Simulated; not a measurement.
Pu VI, configuration [Rn] 5f3 (the NIST ground configuration). Calculated with a radial shooting solver on a logarithmic mesh with Libxc functionals: scalar-relativistic Kohn-Sham, LDA (Slater exchange, Perdew-Wang correlation), spin-polarised, spherical densities, finite nucleus; open shells are filled with parallel spins first (spin-orbit coupling, left out, can overturn this in heavy ions); Fermi nuclear charge, rms radius 5.8948 fm.

Unscreened Slater integrals over Kohn-Sham orbitals (hartree). They are taken over the spin-up orbitals.

\begin{tabular}{lr}
integral & value \\ \hline
F0(5f,5f) & 0.77267 \\
F2(5f,5f) & 0.39179 \\
F4(5f,5f) & 0.25785 \\
F6(5f,5f) & 0.18995 \\
F0(5f,6p) & 0.62676 \\
F2(5f,6p) & 0.28531 \\
G2(5f,6p) & 0.18296 \\
G4(5f,6p) & 0.13801 \\
F0(5f,6s) & 0.70397 \\
G3(5f,6s) & 0.22387 \\
F0(5f,5d) & 0.88676 \\
F2(5f,5d) & 0.42889 \\
F4(5f,5d) & 0.27830 \\
G1(5f,5d) & 0.51260 \\
G3(5f,5d) & 0.31788 \\
G5(5f,5d) & 0.22729 \\
F0(6p,6p) & 0.55859 \\
F2(6p,6p) & 0.30801 \\
F0(6p,6s) & 0.60183 \\
G1(6p,6s) & 0.38038 \\
F0(6p,5d) & 0.67430 \\
F2(6p,5d) & 0.23514 \\
G1(6p,5d) & 0.069796 \\
G3(6p,5d) & 0.067579 \\
F0(6s,6s) & 0.66339 \\
F0(6s,5d) & 0.77599 \\
G2(6s,5d) & 0.13632 \\
F0(5d,5d) & 1.0758 \\
F2(5d,5d) & 0.57053 \\
F4(5d,5d) & 0.38929 \\
\end{tabular}

Derived for the open shells (J is the average intra-shell exchange parameter used in DFT+U). 5f: F4/F2 = 0.658, F6/F2 = 0.485, J = (286 F2 + 195 F4 + 250 F6)/6435 = 0.03261 hartree.

The calculation behind this took 0.24 s on one thread (processor not recorded).
